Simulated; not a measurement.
Values are calculated unless marked as measured or tabulated.
Fractional charge and spin in the 7s shell of curium: the spin-up occupation runs from 0 to 1 and the spin-down occupation from 0 to 1; the fullest corner is Cm, [Rn] 5f(up 3.5, down 3.5) 6d(up 0.5, down 0.5) 7s(up 1, down 1). Level of theory: scalar-relativistic Kohn-Sham, BLYP, spin-polarised, spherical densities, finite nucleus; Fermi nuclear charge, rms radius of each element as measured or else 0.836 A^(1/3) + 0.57 fm (a radial shooting solver on a logarithmic mesh with Libxc functionals). Energy (eV) minus the two flat planes that join the four corners (they meet along the diagonal where the two added fractions sum to one electron); zero is where a piecewise linear energy would lie.

down \ up       0    0.25     0.5    0.75       1
0           0.000  -0.557  -0.739  -0.551   0.000
0.25       -0.557  -0.707  -0.489   0.090  -0.496
0.5        -0.739  -0.489   0.120  -0.438  -0.654
0.75       -0.551   0.090  -0.438  -0.626  -0.485
1           0.000  -0.496  -0.654  -0.485   0.000

Corners above the fullest one (they belong to Cm+ and the next ion): (up 1, down 0) 6.950 eV, (up 0, down 1) 6.950 eV, (up 0, down 0) 19.968 eV. With half an added electron in each spin the energy lies 0.120 eV from the planes, and with half an added electron in spin up alone -0.739 eV. The planes are only a guide here: the flat-plane condition holds for ground states with one frontier orbital, while this shell lies below other occupied shells, so the corners above the fullest one are inner-hole states and not the ground states of those ions.

Timing: 15 timed runs behind this needed 0.52 to 0.55 s of wall time each (median 0.54 s), on one thread (processor not recorded).
